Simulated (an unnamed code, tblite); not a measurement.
Polymer piece family: gap (eV) at several levels, gas phase, relaxed structures; the unnamed code, xTB through tblite. A dash marks a value that wasn't run or was left out as unsound. The structures are stationary points that may keep the symmetry of their start.

| species | state | geometry | GFN1-xTB | PBE-D4/def2-SVP | r2SCAN-D4/def2-TZVP | PBE0-D4/def2-SVP | PBE0-D4/def2-TZVP |
| --- | --- | --- | --- | --- | --- | --- | --- |
| C[SiH](C)O[SiH](C)O[Si](C)(C)C | singlet | r2SCAN-D4/def2-SVP | 7.28 | 6.81 | 7.37 | 9.08 | 8.67 |
| C[Si](C)(C)[Si](C)(C)[Si](C)(C)[Si](C)(C)[Si](C)(C)C | singlet | PBE-D4/def2-SVP | 3.17 | 4.64 | 4.79 | 6.40 | 6.17 |
| C[Si](C)(C)O[Si](C)(C)O[Si](C)(C)O[Si](C)(C)O[Si](C)(C)O[Si](C)(C)C | singlet | PBE-D4/def2-SVP | 6.90 | 6.14 | – | 8.36 | 7.97 |
| C[Si](C)(C)[Si](C)(C)[Si](C)(C)[Si](C)(C)[Si](C)(C)[Si](C)(C)C | singlet | PBE-D4/def2-SVP | 3.09 | 4.61 | 4.75 | 6.36 | 6.13 |
| CCC(C)CC(C)CC(C)C | singlet | PBE-D4/def2-SVP | 8.46 | 7.67 | 8.08 | 9.88 | 9.31 |
| CCC(F)CC(F)CC(F)CC(C)F | singlet | r2SCAN-D4/def2-SVP | 8.61 | 7.52 | 8.16 | 10.12 | 9.68 |
| CCC(Cl)CC(Cl)CC(Cl)CC(Cl)CC(Cl)CC(Cl)CC(C)Cl | singlet | PBE-D4/def2-SVP | 5.98 | 5.82 | 6.17 | 8.34 | 8.06 |
| CC[SiH](C)C[SiH](C)C[SiH](C)C | singlet | PBE-D4/def2-SVP | 6.10 | 6.90 | 7.25 | 8.96 | 8.46 |

Q: Estimate the column for PBE-D4/def2-TZVP.

A: C[SiH](C)O[SiH](C)O[Si](C)(C)C 6.51; C[Si](C)(C)[Si](C)(C)[Si](C)(C)[Si](C)(C)[Si](C)(C)C 4.42; C[Si](C)(C)O[Si](C)(C)O[Si](C)(C)O[Si](C)(C)O[Si](C)(C)O[Si](C)(C)C 5.85; C[Si](C)(C)[Si](C)(C)[Si](C)(C)[Si](C)(C)[Si](C)(C)[Si](C)(C)C 4.39; CCC(C)CC(C)CC(C)C 7.22; CCC(F)CC(F)CC(F)CC(C)F 7.25; CCC(Cl)CC(Cl)CC(Cl)CC(Cl)CC(Cl)CC(Cl)CC(C)Cl 5.60; CC[SiH](C)C[SiH](C)C[SiH](C)C 6.48.

Over the 7 species that have every level, the mean is 6.10 at GFN1-xTB, 6.28 at PBE-D4/def2-SVP, 5.98 at PBE-D4/def2-TZVP, 6.65 at r2SCAN-D4/def2-TZVP, 8.45 at PBE0-D4/def2-SVP, 8.07 at PBE0-D4/def2-TZVP. Orbital gaps grow with the share of exact exchange and aren't one observable across functionals.

Time and hardware: 125 timed runs behind this (inputs of 31 to 67 atoms), on 1 to 4 threads of various AMD EPYC and Arm Neoverse processors, plus one NVIDIA H100 GPU for 47 of the runs. Of these: r2SCAN-D4/def2-SVP relaxation in the unnamed code (2 runs, 31 to 32 atoms), 53 s to 3.8 min each on 4 threads. Each time covers all that its run computed. The hosts and some GPUs were shared with other jobs. The unnamed code was a development build.
